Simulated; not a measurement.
The gradient vanishes at this geometry of SiH(OH)3.

```xyz
8

Si    -0.1669     0.0000     0.3408
H     -0.2305     0.0000     1.8049
O      1.3765     0.0000    -0.2416
H      2.0998     0.0000     0.3906
O     -0.9217     1.3636    -0.1631
H     -0.6178     1.7619    -0.9842
O     -0.9217    -1.3636    -0.1631
H     -0.6178    -1.7619    -0.9842
```
Charge 0, spin multiplicity 1.

**Question.** Minimum or saddle, according to frozen-core MP2/def2-TZVP, restricted?

**Answer.** Saddle of order 2, 268i, 140i cm⁻¹. Vibrational wavenumbers (cm⁻¹): 268i, 140i, 214, 299, 339, 381 (the lowest ones). The lowest imaginary mode moves mainly H4, H6, H8. Stepping along it and relaxing lowers the energy by 2.18 kcal/mol: the bonds are kept, in a shape that is tetrahedral (that point against this one: another conformation, H–O–Si–O torsions 25/46/66/72/148/174° against 27/93/118°), and the point group is then C1 (minimum).
